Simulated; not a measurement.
Problem. These are the eigenvalues of the occupied orbitals of an atom or ion with whole-number occupations (eV). Method: non-relativistic Kohn-Sham, LB94 model potential, spin-polarised, spherical densities, point nucleus; computed with a radial shooting solver on a logarithmic mesh with Libxc functionals.

1s down: -130814.3
1s up: -130814.3
2s down: -29837.62
2s up: -29837.61
2p up: -29316.88
2p down: -29310.15
3s up: -12638.92
3s down: -12613.54
3p up: -12440.77

Which element is it, and in what charge state? The configuration may be excited. Open shells, if any, are filled with parallel spins first.

Solution. Z = 101, mendelevium, charge +87: Md87+ in [Ne] 3s2 3p2. The list shows which subshells hold electrons but not how many an open one holds; the 1s level, -4807.3 hartree, gives Z - s = 98.1 by -(Z - s)^2/2, which with screening narrows Z to a few neighbours, and the depths of the outer levels then fix element, charge and occupations together.

Run time: the calculation behind this needed 0.11 s of wall time on one thread (processor not recorded).
